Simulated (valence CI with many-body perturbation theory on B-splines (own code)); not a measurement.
E1 transitions of Fr74+

Calculated by relativistic CI+MBPT: three valence electrons over a frozen Dirac-Fock core [Ne], a basis of 11 s, 11 p, 10 d, 8 f, 5 g, 2 h functions for each j, with the one-electron correlation potential Σ1 (screened to all orders), the two-electron term Σ2, the three-electron term Σ3, Breit, model QED; selected single and double excitations, second order for the rest, scaled by the run's own slope (own B-spline code, finite nucleus).

The last digits are not significant, and no measured levels were compared; by estimate large intervals hold to a few tenths of a per cent, small ones and those within an open d or f shell to about a per cent.

Lines 101 to 150 of 579 in falling wavelength, among levels below 4918.4 eV, chosen from the strongest by gf and those to the six lowest levels. Wavelengths and rates use the calculated energies. Electric multipoles are in the length gauge with retardation, E1 and E2 with the static RPA response of the core. Weak lines are less certain than strong ones. Lines between different terms over intervals too small for the method are left out, as are lines whose strength nearly cancels. The highest levels of a list are the least certain.

Levels are named by their leading jj configuration (3d3/2^4 stands for four electrons in 3d with j = 3/2), which in mixed levels can hold well under half, so a name can repeat and another be missing. Letters in brackets count levels of one name in rising energy.

```tsv
λ vac (Å)	Upper	Lower	A (s⁻¹)	S (a.u.) with core polarisation	S without
28.38	(3p3/2 3d5/2^2) J=5/2 [a]	(3p3/2^2 3d5/2) J=7/2	2.43e+11	1.65e-02	1.66e-02
28.36	(3s 3d5/2^2) J=9/2	(3s 3p3/2 3d5/2) J=7/2 [a]	6.25e+11	7.04e-02	7.11e-02
28.29	(3p1/2 3d3/2 3d5/2) J=5/2 [a]	(3p1/2 3p3/2 3d3/2) J=3/2 [a]	2.95e+11	1.98e-02	2.00e-02
28.28	(3s 3d5/2^2) J=3/2	(3s 3p3/2 3d5/2) J=1/2	3.34e+11	1.49e-02	1.51e-02
28.28	(3d3/2^2 3d5/2) J=5/2 [a]	(3p3/2 3d3/2^2) J=3/2 [a]	3.38e+11	2.26e-02	2.29e-02
28.23	(3d3/2^2 3d5/2) J=9/2	(3p3/2 3d3/2^2) J=7/2	5.94e+11	6.60e-02	6.67e-02
28.23	(3p3/2 3d5/2^2) J=7/2 [a]	(3p3/2^2 3d5/2) J=9/2	1.51e+11	1.34e-02	1.35e-02
28.22	(3p3/2 3d5/2^2) J=7/2 [a]	(3p3/2^2 3d5/2) J=7/2	1.84e+11	1.63e-02	1.65e-02
28.17	(3s 3p1/2 3d5/2) J=5/2 [b]	(3s 3p1/2 3p3/2) J=3/2 [b]	3.59e+11	2.38e-02	2.40e-02
28.14	(3s 3p3/2 3d5/2) J=1/2	(3s 3p3/2^2) J=1/2	7.19e+11	1.58e-02	1.60e-02
28.13	(3s 3d5/2^2) J=7/2	(3s 3p3/2 3d5/2) J=7/2 [b]	3.22e+11	2.83e-02	2.86e-02
28.12	(3d5/2^3) J=5/2	(3p3/2 3d5/2^2) J=7/2 [b]	2.89e+11	1.90e-02	1.92e-02
28.10	(3p3/2 3d3/2 3d5/2) J=5/2 [d]	(3p3/2^2 3d3/2) J=3/2 [b]	6.43e+11	4.22e-02	4.27e-02
28.09	(3d3/2^2 3d5/2) J=7/2	(3p3/2 3d3/2^2) J=7/2	1.47e+11	1.28e-02	1.30e-02
28.09	(3d3/2 3d5/2^2) J=7/2 [b]	(3p3/2 3d3/2 3d5/2) J=5/2 [c]	1.67e+11	1.46e-02	1.48e-02
28.04	(3d3/2^2 3d5/2) J=7/2	(3p3/2 3d3/2^2) J=5/2	4.68e+11	4.07e-02	4.12e-02
28.01	(3p1/2 3d3/2 3d5/2) J=9/2	(3p1/2 3p3/2 3d3/2) J=7/2	4.72e+11	5.12e-02	5.17e-02
27.99	(3p1/2 3d3/2 3d5/2) J=3/2 [a]	(3p1/2 3p3/2 3d3/2) J=1/2 [a]	1.93e+11	8.34e-03	8.43e-03
27.99	(3p3/2 3d5/2^2) J=9/2	(3p3/2^2 3d5/2) J=9/2	6.27e+11	6.78e-02	6.86e-02
27.98	(3p3/2 3d5/2^2) J=9/2	(3p3/2^2 3d5/2) J=7/2	4.04e+11	4.37e-02	4.42e-02
27.98	(3s 3p3/2 3d5/2) J=5/2 [a]	(3s 3p3/2^2) J=5/2	4.70e+11	3.05e-02	3.08e-02
27.98	(3p1/2 3p3/2 3d5/2) J=5/2 [a]	(3p1/2 3p3/2^2) J=5/2	2.97e+11	1.93e-02	1.95e-02
27.97	(3d3/2 3d5/2^2) J=5/2 [b]	(3p3/2 3d3/2 3d5/2) J=5/2 [c]	2.46e+11	1.60e-02	1.61e-02
27.97	(3d5/2^3) J=9/2	(3p3/2 3d5/2^2) J=9/2	7.33e+11	7.92e-02	8.00e-02
27.95	(3p1/2 3p3/2 3d5/2) J=1/2	(3p1/2 3p3/2^2) J=1/2	4.80e+11	1.04e-02	1.05e-02
27.91	(3p3/2 3d3/2 3d5/2) J=7/2 [c]	(3p3/2^2 3d3/2) J=5/2	9.15e+11	7.86e-02	7.94e-02
27.91	(3s 3d3/2 3d5/2) J=3/2 [b]	(3s 3p3/2 3d3/2) J=3/2 [b]	3.19e+11	1.37e-02	1.38e-02
27.90	(3d3/2^2 3d5/2) J=5/2 [b]	(3p3/2 3d3/2^2) J=3/2 [b]	5.97e+11	3.84e-02	3.89e-02
27.90	(3d3/2^2 3d5/2) J=1/2	(3p3/2 3d3/2^2) J=1/2	4.87e+11	1.04e-02	1.06e-02
27.89	(3s 3p1/2 3d5/2) J=3/2	(3s 3p1/2 3p3/2) J=3/2 [b]	1.28e+11	5.46e-03	5.52e-03
27.88	(3p1/2 3d3/2 3d5/2) J=7/2 [a]	(3p1/2 3p3/2 3d3/2) J=5/2 [a]	3.62e+11	3.10e-02	3.13e-02
27.88	(3d3/2 3d5/2^2) J=3/2 [b]	(3p3/2 3d3/2 3d5/2) J=1/2 [b]	3.84e+11	1.64e-02	1.66e-02
27.86	(3p3/2^2 3d5/2) J=3/2	(3p3/2^3) J=3/2	8.84e+11	3.77e-02	3.81e-02
27.86	(3p1/2^2 3d5/2) J=5/2	(3p1/2^2 3p3/2) J=3/2	2.72e+11	1.74e-02	1.76e-02
27.85	(3d5/2^3) J=3/2	(3p3/2 3d5/2^2) J=1/2	4.64e+11	1.98e-02	2.00e-02
27.84	(3s 3d3/2 3d5/2) J=7/2 [a]	(3s 3p3/2 3d3/2) J=5/2 [a]	5.95e+11	5.07e-02	5.13e-02
27.83	(3d3/2 3d5/2^2) J=5/2 [b]	(3p3/2 3d3/2 3d5/2) J=7/2 [c]	2.22e+11	1.42e-02	1.44e-02
27.81	(3p3/2 3d5/2^2) J=1/2	(3p3/2^2 3d5/2) J=1/2	1.18e+12	2.51e-02	2.53e-02
27.79	(3p1/2 3d3/2 3d5/2) J=5/2 [b]	(3p1/2 3p3/2 3d3/2) J=3/2 [b]	3.04e+11	1.93e-02	1.95e-02
27.79	(3p3/2 3d5/2^2) J=5/2 [b]	(3p3/2^2 3d5/2) J=5/2 [a]	6.06e+11	3.85e-02	3.89e-02
27.79	(3p3/2 3d5/2^2) J=3/2 [a]	(3p3/2^2 3d5/2) J=5/2 [a]	6.50e+11	2.75e-02	2.78e-02
27.78	(3p3/2 3d3/2 3d5/2) J=5/2 [c]	(3p3/2^2 3d3/2) J=5/2	4.71e+11	2.99e-02	3.02e-02
27.76	(3p1/2 3d3/2 3d5/2) J=3/2 [a]	(3p1/2 3p3/2 3d3/2) J=3/2 [a]	3.51e+11	1.48e-02	1.50e-02
27.75	(3p1/2 3d3/2 3d5/2) J=1/2	(3p1/2 3p3/2 3d3/2) J=1/2 [a]	5.24e+11	1.11e-02	1.12e-02
27.74	(3d3/2^2 3d5/2) J=3/2	(3p3/2 3d3/2^2) J=3/2 [a]	3.44e+11	1.45e-02	1.47e-02
27.74	(3p3/2 3d3/2 3d5/2) J=1/2 [b]	(3p3/2^2 3d3/2) J=3/2 [b]	7.48e+11	1.57e-02	1.59e-02
27.74	(3s 3d5/2^2) J=1/2	(3s 3p3/2 3d5/2) J=3/2 [b]	8.36e+11	1.76e-02	1.78e-02
27.69	(3p3/2 3d5/2^2) J=3/2 [b]	(3p3/2^2 3d5/2) J=5/2 [b]	5.48e+11	2.30e-02	2.32e-02
27.64	(3s 3p3/2 3d5/2) J=5/2 [b]	(3s 3p3/2^2) J=3/2	1.06e+12	6.62e-02	6.69e-02
27.64	(3p3/2 3d3/2 3d5/2) J=9/2 [b]	(3p3/2^2 3d3/2) J=7/2	1.09e+12	1.14e-01	1.15e-01
```

Run time: the calculation behind this took 30 s of wall time on one thread of AMD EPYC 9R45 (Zen 5). The host was shared with other jobs, which can slow a run.
